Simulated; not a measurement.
Results of a calculation; reference values are marked as such.
Eu2+, configuration [Xe] 4f6 6p1 (not the ground configuration). Code: a radial shooting solver on a logarithmic mesh with Libxc functionals. Model: scalar-relativistic Kohn-Sham, r2SCAN, spin-polarised, spherical densities, finite nucleus; open shells are filled with parallel spins first (spin-orbit coupling, left out, can overturn this in heavy ions); meta-GGA in the generalised Kohn-Sham scheme; Fermi nuclear charge, rms radius 5.1115 fm.

Unscreened Slater integrals over Kohn-Sham orbitals (eV). They are taken over the spin-up orbitals.

integral     value
F0(6p,6p)   6.0307
F2(6p,6p)   3.3845
F0(6p,4f)   7.8264
F2(6p,4f)   1.0317
G2(6p,4f)  0.26653
G4(6p,4f)  0.24231
F0(6p,5p)   7.5049
F2(6p,5p)   1.8436
G0(6p,5p)  0.34329
G2(6p,5p)  0.46518
F0(6p,5s)   7.6019
G1(6p,5s)  0.55137
F0(4f,4f)   29.202
F2(4f,4f)   13.786
F4(4f,4f)   8.6298
F6(4f,4f)   6.2029
F0(4f,5p)   18.926
F2(4f,5p)   6.7003
G2(4f,5p)   3.5387
G4(4f,5p)   2.7355
F0(4f,5s)   21.044
G3(4f,5s)   4.0723
F0(5p,5p)   15.874
F2(5p,5p)   8.5850
F0(5p,5s)   16.897
G1(5p,5s)   11.361
F0(5s,5s)   18.212

Derived for the open shells (J is the average intra-shell exchange parameter used in DFT+U). 4f: F4/F2 = 0.626, F6/F2 = 0.450, J = (286 F2 + 195 F4 + 250 F6)/6435 = 1.115 eV. 6p: J = F2/5 = 0.6769 eV.

Run time: the calculation behind this took 0.24 s of wall time on one thread (processor not recorded).
